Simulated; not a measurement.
All-electron atom: neutral radium in [Rn] 7s1 7p1 (not the ground configuration). Method: Dirac Kohn-Sham, PBE, spin-unpolarised, spherical densities, point nucleus; open shells are shared between the two j in proportion to 2j + 1; computed with a radial shooting solver on a logarithmic mesh with Libxc functionals.

Unscreened Slater integrals over Kohn-Sham orbitals (hartree). Large and small components are both included.

integral             value
F0(7p3/2,7p3/2)    0.13296
F2(7p3/2,7p3/2)   0.072698
F0(7p3/2,7p1/2)    0.14008
G2(7p3/2,7p1/2)   0.073891
F0(7p3/2,7s1/2)    0.15291
G1(7p3/2,7s1/2)   0.077817
F0(7p3/2,6p3/2)    0.16876
F2(7p3/2,6p3/2)   0.034281
G0(7p3/2,6p3/2)  0.0057783
G2(7p3/2,6p3/2)  0.0078271
F0(7p1/2,7p1/2)    0.14903
F0(7p1/2,7s1/2)    0.16602
G1(7p1/2,7s1/2)    0.10231
F0(7p1/2,6p3/2)    0.18788
G2(7p1/2,6p3/2)  0.0096430
F0(7s1/2,7s1/2)    0.19370
F0(7s1/2,6p3/2)    0.23833
G1(7s1/2,6p3/2)   0.026481
F0(6p3/2,6p3/2)    0.41655
F2(6p3/2,6p3/2)    0.22702

Run time: the calculation behind this took 0.21 s (wall time) on one thread (processor not recorded).
